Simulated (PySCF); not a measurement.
Species: H$_{3}$B$_{2}$O, net charge -1, singlet state. 
Geometry from a B3LYP-D3(BJ)/def2-TZVP (unnamed code) optimisation:
```
O
B 1 1.3313
B 1 1.3605 2 174.15
H 2 1.2094 1 119.89 3 88.86
H 2 1.2094 4 120.18 1 177.71
H 3 1.2402 1 107.09 2 180.00
```
Charge -1, spin multiplicity 1.

Dispersion corrections to the total energy (kcal/mol) from the dftd3 and dftd4 libraries through PySCF: D3(BJ) without and D4 with the three-body term, each with the damping fitted for the functional named.

```
functional  D3(BJ)     D4
----------  ------  -----
B2GP-PLYP    -1.00  -0.84
r2SCAN         ___  -0.49
BP86           ___  -2.68
LC-wPBE      -1.47  -2.27
HSE06        -1.01    ___
TPSS         -2.00  -2.78
PBE0         -1.36  -1.70
```

**Question.** Some entries are withheld; supply them.

**Answer.** 
- r2SCAN, D3(BJ): -0.43
- BP86, D3(BJ): -2.51
- HSE06, D4: -1.57
